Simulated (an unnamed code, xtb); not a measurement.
One start relaxed at several levels (xtb for GFN2-xTB, else the unnamed code in def2-TZVP; the unnamed code runs unrestricted): C3H8B (intended: SMILES [CH2]B(C)C), reference geometry (rough xTB geometry).

```xyz
12

C     -1.3548     0.3799     0.9207
B     -0.1492     0.0389     0.0930
C      0.3658     1.0200    -1.0488
C      0.6547    -1.3082     0.3462
H     -1.9761    -0.3605     1.3973
H     -1.6862     1.3932     1.1075
H      1.4273     1.2296    -0.9218
H     -0.1694     1.9654    -1.0730
H      0.2650     0.5666    -2.0339
H      0.1390    -1.9978     1.0103
H      0.8570    -1.8269    -0.5900
H      1.6267    -1.1004     0.7923
```
Charge 0, spin multiplicity 2.

Bonds are judged by distance (1.2 times the sum of covalent radii, 1.32 for bridging hydrogen, 1.5 where pieces are held stiffly; atoms across a flat four-ring of two O, N, S or halogen bridges, and doubly bridged s-block atoms, are not joined).

The multiplicity alone is fixed; the levels may sit in different spatial states.

```
level                                                    first stationary point  lowering from it (kcal/mol)  final structure  point group   B–C bonds (Å)   C–H bonds (Å)  lowest mode (cm⁻¹)  rough cost (core-s, shared machine)
--------  ---------------------------------------------------------------------  ---------------------------  ---------------  -----------  --------------  --------------  ------------------  -----------------------------------
GFN2-xTB  very flat minimum (lowest mode 18 cm⁻¹; its symmetry is not resolved)                          0.0       same bonds           C2  1.503 to 1.589  1.079 to 1.090                  18                                    -
PBE                                                                     minimum                          0.0       same bonds           C2  1.545 to 1.577  1.096 to 1.108                  60                                  300
PBE0                                                                    minimum                          0.0       same bonds           C2  1.539 to 1.572  1.088 to 1.100                  71                                  400
```

GFN2-xTB: This xTB method has no spin polarisation; the multiplicity only sets the occupations.
PBE, PBE0: At the end point <S²> = 0.75.
